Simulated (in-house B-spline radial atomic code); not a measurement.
Checks on a self-consistent run for Th⁺, [Rn] 7s2 11f1. Level of theory: Dirac-Hartree-Fock, average of configuration, Fermi nucleus of rms radius 5.7848 fm; calculated with a radial B-spline atomic code at the basis-set limit.

| orbital | q | ε (Eh) | <1/r> | <r²> | small-component weight |
| --- | --- | --- | --- | --- | --- |
| 1s1/2 | 2 | -4059.00582 | 117.798 | 0.000278625 | 0.12093 |
| 2s1/2 | 2 | -759.13456 | 29.6546 | 0.00411734 | 0.028399 |
| 2p1/2 | 2 | -730.48060 | 29.5684 | 0.00285731 | 0.028496 |
| 2p3/2 | 4 | -604.17013 | 22.2036 | 0.00402208 | 0.02432 |
| 3s1/2 | 2 | -193.69202 | 10.8265 | 0.0265756 | 0.0097327 |
| 3p1/2 | 2 | -180.71815 | 10.7223 | 0.0239822 | 0.009673 |
| 3p3/2 | 4 | -151.47630 | 8.78744 | 0.0301032 | 0.0084639 |
| 3d3/2 | 4 | -130.89082 | 8.66986 | 0.0227282 | 0.0083185 |
| 3d5/2 | 6 | -124.93835 | 8.26963 | 0.0243653 | 0.008008 |
| 4s1/2 | 2 | -50.77357 | 4.62106 | 0.123978 | 0.0034727 |
| 4p1/2 | 2 | -44.92818 | 4.50967 | 0.124257 | 0.003373 |
| 4p3/2 | 4 | -37.29507 | 3.86707 | 0.15128 | 0.0029416 |
| 4d3/2 | 4 | -27.90253 | 3.67775 | 0.15203 | 0.002723 |
| 4d5/2 | 6 | -26.47984 | 3.53829 | 0.160876 | 0.002609 |
| 5s1/2 | 2 | -12.14498 | 2.00648 | 0.550122 | 0.0010511 |
| 5p1/2 | 2 | -9.82467 | 1.8968 | 0.602812 | 0.0009647 |
| 5p3/2 | 4 | -8.08119 | 1.66734 | 0.731449 | 0.00082392 |
| 4f5/2 | 6 | -14.11319 | 3.2485 | 0.157968 | 0.0022459 |
| 4f7/2 | 8 | -13.75509 | 3.19617 | 0.162481 | 0.0021991 |
| 5d3/2 | 4 | -4.55365 | 1.4446 | 0.946998 | 0.00064342 |
| 5d5/2 | 6 | -4.29091 | 1.39331 | 1.00504 | 0.00060893 |
| 6s1/2 | 2 | -2.63401 | 0.855121 | 2.65272 | 0.00025823 |
| 6p1/2 | 2 | -1.86583 | 0.768009 | 3.25268 | 0.00021376 |
| 6p3/2 | 4 | -1.53913 | 0.674469 | 4.05813 | 0.00017169 |
| 7s1/2 | 2 | -0.64291 | 0.351199 | 14.2922 | 5.1049e-05 |
| 11f5/2 | 0.42857 | -0.02473 | 0.0258089 | 3735.66 | 1.1914e-06 |
| 11f7/2 | 0.57143 | -0.02468 | 0.0258063 | 3751.02 | 1.2115e-06 |

Electron-electron repulsion V_ee = 9425.5498 hartree.

What total energy follows from the eigenvalues?

The eigenvalues count the repulsion twice, so E = Σqε - V_ee = -17084.325 - 9425.550 = -26509.875 hartree; the run printed -26509.875.

Does the Dirac virial theorem hold?

For a point nucleus E = -2c²Σq·w, with w the small-component weight. Here Σq·w = 0.70528 and c = 137.0360, so the ratio E/(-2c²Σq·w) is 1.000804; the finite nucleus accounts for the departure from 1.

What diamagnetic shielding (Lamb formula) and susceptibility (Langevin formula) do the radii give?

σ = (α²/3)Σq<1/r> = 755.419/(3·137.036²) = 13409 ppm, and χ = -0.79199×10⁻⁶·Σq<r²> = -3027×10⁻⁶ cm³/mol with Σq<r²> = 3821.5 bohr². Both are non-relativistic formulas without the paramagnetism of open shells; for so heavy an element the full relativistic shielding is larger by tens of per cent and can be twice as large.

Run time: the run behind this needed 8.4 s on one thread (processor not recorded).
